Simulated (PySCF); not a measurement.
**Electron correlation in Te²⁺ (tellurium, charge +2)**

[Kr] 4d10 5s1 5p3, high-spin 5S determinant (an excited configuration). Computed with PySCF 2.14 in cc-pVQZ-PP with ECP28MDF, with a scalar-relativistic core potential. Frozen: 4s2 4p6 4d10; 4 electrons correlated.

```tsv
level	correlation energy (mhartree)
CCSD	-22.75
(T)	-0.26
CCSD(T)	-23.01
```

Diagnostics: T1 = 0.0011, D1 = 0.0030, largest double amplitude 0.038.

**Question.** Is a single reference adequate?

**Answer.** Yes, within this model without spin-orbit coupling: T1 lies below 0.03 and no double amplitude reaches 0.07.
